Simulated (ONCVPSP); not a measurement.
californium: one change to an ONCV potential, before and after

Cf (Z = 98), optimised norm-conserving Vanderbilt (ONCV), made with ONCVPSP 4.0.1 (PBE, non-relativistic). Core [Xe] 4f14 5d10, reference 5f10 6s2 6p6 7s2. Waves: 6s+7s: rc 2.55 bohr, ncon 4, nbas 8, qcut 4.1 1/bohr, 2 projectors; 6p: rc 1.75 bohr, ncon 4, nbas 7, qcut 5 1/bohr, 2 projectors, debl 1.7 Ha; d scattering state at 0.21 Ha: rc 1.90 bohr, ncon 5, nbas 8, qcut 4.3 1/bohr, 2 projectors, debl 3.6 Ha; 5f: rc 1.20 bohr, ncon 4, nbas 9, qcut 13 1/bohr, 2 projectors, debl 1 Ha. Local part: polynomial inside 1.00 bohr (lpopt 5, dvloc0 1 Ha). Core correction: polynomial model core, fcfact 0.2.

In the d channel the program set the typed energies aside and used 0.050, 3.650 Ha.

Change: s: qcut 2.7; p: qcut 3.3; d: qcut 2.9; f: qcut 8.6.

Cutoffs: the cutoffs (Ha) at which the residual kinetic energy of the hardest occupied pseudo-wave falls to 1 and 0.1 mHa per electron; they do not see the model core or the augmentation charge, which bear on the density cutoff. Errors are all-electron minus pseudo energies relative to the spin-unpolarised reference configuration.

**Question.** How do hardness, ghosts and transferability respond?

**Answer.** The potential gets harder (70 Ha and 78 Ha → 238 Ha and 300 Ha); both files keep a bound ghost (p, s); of the 4 tests that both files solve, the error grows in 2 and shrinks in 1 by more than 15 % and 0.3 meV (median size 6.4 → 13.6 meV).

```tsv
quantity	base	changed
cutoff, loose	70 Ha	238 Ha
cutoff, tight	78 Ha	300 Ha
loose cutoff by channel	s 6.3 Ha, p 22 Ha, f 70 Ha	s 3.9 Ha, p 42 Ha, f 238 Ha
bound ghosts	s, p	s, p
GHOST(+) flags under 300 eV	s at 67.3 eV, d at 90.4 eV	d at 90.0 eV
error for 5f10 6s2 6p6 7s1, meV [ΔE 5.49 eV]	-0.1	-0.2
error for 5f10 6s2 6p6 7s0, meV [ΔE 15.72 eV]	-0.8	-1.9
error for 5f9 6s2 6p6 7s0, meV [ΔE 48.32 eV]	-78	-25
error for 5f11 6s2 6p6 7s0, meV [ΔE -1.89 eV]	+12	+61
s: phases at 2.59 bohr within 0.05 rad from the reference energy up to (Ha; the scan ends near 5)	2.1	1.4
p: phases at 1.78 bohr within 0.05 rad from the reference energy up to (Ha; the scan ends near 5)	4.8	4.9
d: phases at 1.93 bohr within 0.05 rad from the reference energy up to (Ha; the scan ends near 5)	3.3	3.3
f: phases at 1.22 bohr within 0.05 rad from the reference energy up to (Ha; the scan ends near 5)	to the end of the scan	to the end of the scan
rms error of d²Exc/dni dnj with the model core, mHa	1.84	2.30
```

 A true bound ghost makes a file unfit for plane-wave use even where its test errors are small: the radial tests pick states by their node count and pass the ghost by.

Timing: of two timed runs behind this, the shorter took 4.4 s of wall time and the longer 4.5 s, on one thread (processor not recorded).
